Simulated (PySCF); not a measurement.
# Löwdin shares of the frontier orbitals

2,5-difluorophenol, C6H4F2O.
Atom-mapped SMILES: `[OH:1][c:2]1[cH:3][c:4]([F:5])[cH:6][cH:7][c:8]1[F:9]` (hydrogens: H10 on O1; H11 on C3; H12 on C6; H13 on C7)

Structure used (GFN2-xTB), in Å, numbered top down from 1:
```
atom  x, y, z in Å
O1     2.4347   -0.4710   -0.2686
C2     1.1228   -0.1854   -0.1391
C3     0.6296    1.0303   -0.5986
C4    -0.7176    1.3052   -0.4576
F5    -1.1801    2.4864   -0.9069
C6    -1.6055    0.4181    0.1248
C7    -1.1206   -0.7940    0.5845
C8     0.2218   -1.0758    0.4479
F9     0.7158   -2.2620    0.8944
H10    2.6158   -1.3477    0.0989
H11    1.2958    1.7418   -1.0567
H12   -2.6476    0.6750    0.2132
H13   -1.7695   -1.5203    1.0460
```

Theory: TDDFT PBE0/def2-SVPD, vertical, gas phase, core orbitals frozen in the response (PySCF 2.14.0, density-fitted response routines).

Frontier orbitals with the atoms that hold most of them (Löwdin shares over 4%, at most four atoms; ? is withheld):

```csv
orbital,ε (eV),atoms
LUMO+2,0.29,"O1 30%, H10 16%, F9 16%, C8 15%"
LUMO+1,-0.13,"C4 22%, C2 16%, C6 16%, C8 16%"
LUMO,?,?
HOMO,-6.99,"C6 19%, C8 18%, C2 14%, O1 14%"
HOMO-1,-7.67,?
HOMO-2,-10.07,"C6 18%, C7 18%, O1 17%, F5 10%"
HOMO-3,-10.49,"O1 12%, C8 11%, C6 11%, C7 10%"
```

Question: Which atoms hold the HOMO-1, and with what shares?

Answer: C3 (bonded to 2 C and H) 29%; C7 (bonded to 2 C and H) 20%; C4 (bonded to 2 C and F) 13%; C8 (bonded to 2 C and F) 8%.

Question: Give the leading atoms of the LUMO.

Answer: C7 (bonded to 2 C and H) 24%; C3 (bonded to 2 C and H) 20%; C6 (bonded to 2 C and H) 12%; C2 (bonded to 2 C and O) 12%.

Question: What is the LUMO energy, and the HOMO–LUMO gap?

Answer: ε(LUMO) = -0.71 eV; the gap is 6.29 eV (0.2310 hartree).

Question: How does S1 compare with the orbital gap of 6.29 eV?

Answer: S1 is at 5.21 eV (f = 0.039), 1.08 eV below the gap, made of HOMO→LUMO (77%), HOMO-1→LUMO+1 (19%). 

Next come S2 at 6.04 eV (f 0.0000), HOMO→LUMO+2 (98%); S3 at 6.07 eV (f 0.022), HOMO→LUMO+1 (52%), HOMO-1→LUMO (44%); S4 at 6.84 eV (f 0.0006), HOMO-1→LUMO+2 (97%); S5 at 6.84 eV (f 0.421), HOMO-1→LUMO (49%), HOMO→LUMO+1 (43%).

Löwdin shares depend on the basis, the more so with diffuse functions.

One conformer stands for the species.

Cost: the TDDFT PBE0/def2-SVPD run behind this (13 atoms in its input) took 25 s of wall time on one thread of AMD EPYC 9R14, with a peak memory of 0.93 GiB. The host was shared with other jobs, which can slow a run.
